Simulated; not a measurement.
Starting geometry of a relaxation: C2H7FSi, drawn as FCC[SiH3].

```xyz
11

C     -1.3324     0.2927    -0.2929
C     -0.2541    -0.6513     0.2279
Si     1.4515     0.1152     0.0895
F     -1.4000     1.4290     0.4941
H     -1.1207     0.5818    -1.3445
H     -2.3163    -0.2210    -0.2614
H     -0.2677    -1.5900    -0.3650
H     -0.4545    -0.8991     1.2915
H      1.7333     0.4336    -1.3182
H      1.5056     1.3461     0.8922
H      2.4554    -0.8370     0.5867
```
Charge 0, spin multiplicity 1.

The numbers are results of PBE/def2-TZVP, restricted, not measurements.

After 11 energy evaluations the energy has fallen by 1.52 kcal/mol and the intended bonds are there. The end point (C1): minimum.

Final geometry:
```xyz
11

C     -1.3689     0.2414    -0.3301
C     -0.2624    -0.6307     0.2351
Si     1.4704     0.1396     0.1323
F     -1.3431     1.5146     0.2726
H     -1.2469     0.3938    -1.4152
H     -2.3690    -0.1809    -0.1388
H     -0.2453    -1.5798    -0.3272
H     -0.4794    -0.8903     1.2838
H      1.7239     0.6260    -1.2610
H      1.6357     1.2761     1.0854
H      2.4852    -0.9098     0.4631
```

Another start of this set ends 62.6 kcal/mol lower at this level (C[SiH](C)F; Cs). Bonds are judged by distance (1.2 times the sum of covalent radii, 1.32 for bridging hydrogen, 1.5 where pieces are held stiffly; atoms across a flat four-ring of two O, N, S or halogen bridges, and doubly bridged s-block atoms, are not joined).
